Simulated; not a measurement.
`CBO[SiH](O)F` + `[NH2][Al]([F])[PH2]` → `CBO[SiH2]F` + `[NH2][Al]([F])[PH]O`  (redistribution)

Isolated molecules relaxed with PBE0-D4/def2-TZVP; ΔE leaves out vibrations. CBS: MP2 limit from def2 TZ/QZ plus the TZ coupled-cluster correction, frozen cores. Functionals use def2-TZVPP. One conformer a species, not always the lowest.

```tsv
level	ΔE (kcal/mol)	difference from CCSD(T)/CBS
PBE-D4	36.9	-2.7
PBE0-D4	38.6	-1.0
ωB97M-V	38.7	-0.9
PBE	36.8	-2.8
r2SCAN	40.0	0.4
MP2/def2-TZVPP	40.7	1.1
SCS-MP2/def2-TZVPP	39.2	-0.4
CCSD/def2-TZVPP	40.1	0.5
HF/def2-QZVPP	39.3	-0.3
MP2/CBS(def2)	40.3	0.7
CCSD(T)/CBS	39.6	0
```

Largest T1 diagnostic among the species: 0.013.

From PBE to PBE0 (25 % exact exchange), in def2-TZVPP and without D4, ΔE moves by +1.7 kcal/mol.

CCSD(T)/CBS has its own doubt, a few kJ/mol and more with outer-core shells, so smaller differences from it don't rank the levels.

Wall-clock times of runs on species here: CCSD(T)/def2-TZVPP single point (4 runs), 40 s to 2.5 min each. They ran on 2 to 4 threads of various AMD EPYC, Arm Neoverse and Intel Xeon processors (where recorded). Some shared hosts; development build.
